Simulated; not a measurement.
C2F3O2, charge -1, singlet, at a GFN2-xTB geometry (a state made from the parent by changing its charge) (a gas-phase anion, which may not be bound at this level); the program with HF/cc-pVTZ.

Here is a job for the program.
Input:
```yaml
crystal:
  periodic: [false, false, false]
  atoms:
    - {symbol: O, position_ang: [1.46064015, -1.26075785, 0.19324123]}
    - {symbol: C, position_ang: [1.11662273, -0.10515873, 0.01193788]}
    - {symbol: O, position_ang: [1.70559003, 0.94756873, -0.16051919]}
    - {symbol: C, position_ang: [-0.52725742, 0.05945993, -0.00506733]}
    - {symbol: F, position_ang: [-1.12424353, -0.41863818, 1.11869787]}
    - {symbol: F, position_ang: [-0.96678271, 1.33724450, -0.11999282]}
    - {symbol: F, position_ang: [-1.11631080, -0.60975015, -1.03237168]}
basis:
  gaussian:
    orbitals: cc-pVTZ
    point_charges:
      - {charge: 0.5, position_ang: [-2.3247, -3.8564, -1.8309]}
hamiltonian:
  xc: hf
total_charge: -1
```

The log (banner, timings and long lists left out):

```
Functional definition: HF
1421 factors; their error is unknown
mean field evaluation 1: about -14254.3636 eV, gradient 5.9e1 eV
mean field evaluation 2: about -14258.3077 eV, gradient 4.1e1 eV
mean field evaluation 4: about -14260.9226 eV, gradient 1.5e0 eV
mean field evaluation 8: about -14260.9303 eV, gradient 1.1e-1 eV
mean field -14261.06792268 eV, -524.0845796594 hartree, gradient 1.2e-5 eV, S^2 0.000000; 0 other end points of the search recorded, 0 dependent functions left out
reference -14261.06792268 eV, -524.0845796594 hartree; 28, 28 occupied and 182, 182 virtual orbitals, 1421 factors
Total energy: -14261.06792268 eV, -524.0845796594 hartree
```
